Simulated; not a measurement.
Neutral indium, 49 electrons, occupied as [Kr] 4d10 5s2 5p1. Calculated with a radial shooting solver on a logarithmic mesh with Libxc functionals: Dirac Kohn-Sham, AM05, spin-unpolarised, spherical densities, finite nucleus; open shells fill j = l - 1/2 first; Fermi nuclear charge, rms radius 4.6156 fm.

Spin-orbit splittings of the eigenvalues, e(l+1/2) - e(l-1/2), with zeta = 2 splitting/(2l+1) and mean radii in bohr:

shell,occ.,splitting (eV),zeta (eV),<r> j=l-1/2,<r> j=l+1/2
2p,6,210.5,140.3,0.1085,0.1138
3p,6,38.03,25.35,0.3397,0.3508
3d,10,7.801,3.120,0.3224,0.3260
4p,6,6.693,4.462,0.9011,0.9319
4d,10,0.8637,0.3455,1.174,1.191
5p,1,0.3042,0.2028,3.612,3.806

Time and hardware: the calculation behind this took 0.18 s of wall time on one thread (processor not recorded).
